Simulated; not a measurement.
A set of 12 reactions (β-hydride elimination), with CCSD(T)/CBS values in kJ/mol:

| reaction | ΔE |
| --- | --- |
| `CC[Se]BF` → `FB[SeH]` + `C=C` | 110.8 |
| `C[CH](C)[MgH]` → `[MgH2]` + `C=CC` | 92.2 |
| `C[O][Ga]([OH])[O]C` → `C[O][GaH][OH]` + `C=O` | 151.4 |
| `CCB(O)S` → `OBS` + `C=C` | 146.5 |
| `C=C[Si](O)(Cl)OC` → `C=C[SiH](O)Cl` + `C=O` | 227.9 |
| `C[O][Sn]([F])([Cl])[N](C)C` → `C[O][SnH]([F])[Cl]` + `C=NC` | 114.9 |
| `CBBOC` → `BBC` + `C=O` | 236.2 |
| `C[O][GeH]([Cl])[S]C` → `C[S][GeH2][Cl]` + `C=O` | 148.7 |
| `C[NH][GeH2][CH3]` → `[CH3][GeH3]` + `C=N` | 124.6 |
| `C#C[SiH](F)OC` → `C#C[SiH2]F` + `C=O` | 225.9 |
| `CCB(F)Br` → `FBBr` + `C=C` | 154.7 |
| `CC(C)[O][InH2]` → `[InH3]` + `CC(C)=O` | 120.6 |

Computed with an electronic-structure code on PBE0-D4/def2-TZVP structures; ΔE is electronic, products minus reactants. CCSD(T)/CBS adds triple-zeta CCSD(T) − MP2 to the extrapolated MP2 energy (def2 sets, frozen cores). This one scheme is used for every species. Functionals use def2-TZVPP. def2 core potentials past Kr. For Br, Ga, Ge, In, Mg, Se, Sn outer-core shells are correlated without core-valence functions, which leaves a few kJ/mol of doubt a bond. Scalar relativity is left out up to krypton. One conformer a species, not always the lowest.

Give the mean, mean absolute and largest difference (level minus CCSD(T)/CBS, kJ/mol) for: PBE-D4, r2SCAN-D4, PBE0-D4, ωB97X-V, ωB97M-V, B2PLYP, r2SCAN, PBE0, MP2/def2-TZVPP, CCSD/def2-TZVPP, CCSD(T)/def2-TZVPP, MP2/def2-QZVPP, SCS-MP2/def2-QZVPP, CCSD/CBS(def2). (Best estimate.)

The calculation gave: 
```
             level   mean  mean absolute  largest
            PBE-D4   -2.8            7.6    -17.3
         r2SCAN-D4    3.0            6.2    -13.5
           PBE0-D4    7.5            9.8     20.4
           ωB97X-V    2.4            5.4    -15.2
           ωB97M-V   -2.0            4.7    -19.3
            B2PLYP  -13.0           13.0    -22.7
            r2SCAN    0.3            5.2    -16.2
              PBE0   -0.8            7.3    -22.6
    MP2/def2-TZVPP    6.9            7.0     13.0
   CCSD/def2-TZVPP   -6.0            6.0    -16.4
CCSD(T)/def2-TZVPP   -4.6            4.6    -12.2
    MP2/def2-QZVPP    9.5            9.5     13.5
SCS-MP2/def2-QZVPP   -3.6            3.7     -6.9
    CCSD/CBS(def2)   -1.4            1.6     -4.2
```

The largest T1 diagnostic in the set is 0.016, for `CC(C)[O][InH2]` (customary mark 0.02).

CCSD(T)/CBS is a level of theory with its own doubt, and the functionals carry their triple-zeta basis error, so these figures describe this set and don't rank the functionals.

Wall times of runs on species here (3 to 17 atoms): PBE-D4/def2-TZVPP single point (30 runs), 0.4 to 15 s each on 2 to 4 threads, plus one NVIDIA H100 GPU for 5 of the runs; wB97X-V/def2-TZVPP single point (30 runs), 0.95 to 19 s each on 2 to 4 threads, plus one NVIDIA H100 GPU for 5 of the runs; MP2/def2-QZVPP single point (22 runs), 4.2 to 58 s each on 2 to 4 threads, plus one NVIDIA H100 GPU for 5 of the runs; PBE0-D4/def2-TZVP vibrational analysis (25 runs), 3.1 s to 5.2 min each on 2 to 4 threads, plus one NVIDIA H100 GPU for 2 of the runs. They ran on various AMD EPYC, Arm Neoverse and Intel Xeon processors (where recorded). Some hosts and some GPUs were shared with other jobs. The program was a development build.
